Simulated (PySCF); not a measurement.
Compound: C4H7N2Si (doublet state).
Z-matrix (Å and degrees, PBE0-D3(BJ)/def2-SVP geometry), rows numbered from 1:
```
Si
C   1  1.9106
C   2  1.4690  1  111.11
C   3  1.4745  2  127.91  1   -92.08
N   4  1.3083  3  109.16  2   177.67
C   5  1.3747  4  103.04  3    -0.33
N   3  1.3304  2  124.17  1    84.74
H   1  1.4942  2  108.62  3   178.83
H   1  1.4894  2  109.59  3   -60.82
H   1  1.4933  2  109.42  3    59.56
H   2  1.1015  1  106.51  3   119.97
H   2  1.1013  1  107.66  3  -122.68
H   4  1.0935  3  127.45  2    -2.68
H   6  1.0930  5  121.39  4   179.99
```

The hyperfine couplings belong to this conformer and change with its torsions.

As a line formula: `[SiH3]CC1=CN=C[N]1` [radical].

Method used: PySCF 2.14.0, UKS B3LYP, IGLO-III on C N Si, pcH-1 on H, non-relativistic, mean-field spin-orbit, GIAO. Isolated species at its PBE0-D3(BJ)/def2-SVP geometry (one conformer only). The SCF solution wasn't tested for stability.

The largest Mulliken spin populations are on C6 (+0.49), C3 (+0.40), C4 (+0.32) and N7 (-0.14). Three atoms exceed +0.15. The positive populations add up to 1.27 and the negative ones to -0.27, together 2S = 1.

(1) Test a(H) = Q·ρ(C) for the protons on planar carbons with a spin population beyond ±0.08.

(2) How do the β-proton couplings of this frozen conformer go with θ, the angle between the C–H bond and the normal to the plane of the spin centre's three neighbours, both seen down the bond from centre to carbon?

Results:

(1) 
```csv
H,C,ρ(C),a(H) (G),a/ρ (G)
H13,C4,+0.317,-9.34,-29.4
H14,C6,+0.486,-13.11,-27.0
```

A least-squares line through the origin gives Q = -27.7 G with Mulliken populations.

(2) 
```csv
β H,on,centre,θ (°),cos²θ,a (G)
H11,C2,C3,59,0.27,+10.33
H12,C2,C3,63,0.20,+7.63
```

Couplings in gauss use g_iso = 2.0022.

The run took 3.0 min of wall time on one thread of an Arm Neoverse N1, no GPU, shared host.
